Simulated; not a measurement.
Problem. Spin polarisation of the 4f6 shell in neutral samarium. Start: [Xe] 4f(up 3, down 3) 6s2; electrons of 4f are moved from spin down to spin up, other shells keep equal spins. Calculated with a radial shooting solver on a logarithmic mesh with Libxc functionals: scalar-relativistic Kohn-Sham, r2SCAN, spin-polarised, spherical densities, finite nucleus; meta-GGA in the generalised Kohn-Sham scheme; Fermi nuclear charge, rms radius of each element as measured or else 0.836 A^(1/3) + 0.57 fm. Estimate the energy gained and the exchange splitting at a moment of 4 Bohr magnetons.

Solution. At moment 4 the spin-polarisation energy is -3.668 eV and the 4f exchange splitting 3.647 eV, that is 0.912 eV per Bohr magneton; E = -I m^2/4 would give I = 0.917 eV.

Of two timed runs behind this, the shorter needed 0.29 s of wall time and the longer 0.67 s, on one thread (processor not recorded).
